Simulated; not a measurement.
Input (wB97X-V/def2-TZVPD):

Input:
```yaml
crystal:
  periodic: [false, false, false]
  atoms:
    - {symbol: C, position_ang: [1.30511154, -0.19030126, 0.16000243]}
    - {symbol: C, position_ang: [0.10291222, -0.01500586, 0.01261670]}
    - {symbol: C, position_ang: [-1.21447998, 0.17708606, -0.14889130]}
    - {symbol: H, position_ang: [2.36004904, -0.34412407, 0.28933434]}
    - {symbol: H, position_ang: [-1.58759968, 1.04652208, -0.68808273]}
    - {symbol: H, position_ang: [-1.93371204, -0.53307168, 0.25638137]}
basis:
  gaussian:
    orbitals: def2-TZVPD
hamiltonian:
  xc: {name: wB97X-V}
total_charge: 1
output: {forces: true}
```

Output:

```
Functional definition: wB97X-V
integrals: 0.05 GiB planned
675 factors; their error is unknown
integrals: 0.08 GiB planned
247 factors; integrals over basis functions are off by at most 6.4e-5 eV
mean field: 0.55 GiB planned
mean field evaluation 1: about -3144.1583 eV, gradient 4.1e1 eV
mean field evaluation 2: about -3146.3309 eV, gradient 2.7e1 eV
mean field evaluation 4: about -3147.9531 eV, gradient 1.9e0 eV
mean field evaluation 8: about -3147.9494 eV, gradient 7.3e-2 eV
mean field evaluation 16: about -3147.9494 eV, gradient 4.9e-5 eV
mean field -3147.94939857 eV, -115.6850066408 hartree, gradient 4.9e-5 eV, S^2 0.000000; 0 other end points of the search recorded, 0 dependent functions left out
the calculation of the forces begins
reference -3147.94939706 eV, -115.6850065854 hartree; 10, 10 occupied and 128, 128 virtual orbitals, 675 factors
Total energy: -3147.94939706 eV, -115.6850065854 hartree
Atom 0 at     1.305112    -0.190301     0.160002 Å, force    -0.224045     0.032669    -0.027467 eV/Å
Atom 1 at     0.102912    -0.015006     0.012617 Å, force     0.186411    -0.027181     0.022853 eV/Å
Atom 2 at    -1.214480     0.177086    -0.148891 Å, force    -0.076173     0.011107    -0.009339 eV/Å
Atom 3 at     2.360049    -0.344124     0.289334 Å, force     0.135480    -0.019755     0.016609 eV/Å
Atom 4 at    -1.587600     1.046522    -0.688083 Å, force     0.003077     0.065079    -0.039295 eV/Å
Atom 5 at    -1.933712    -0.533072     0.256381 Å, force    -0.024750    -0.061919     0.036638 eV/Å
Dipole moment:    -0.099818     0.014555    -0.012237 e Å
```
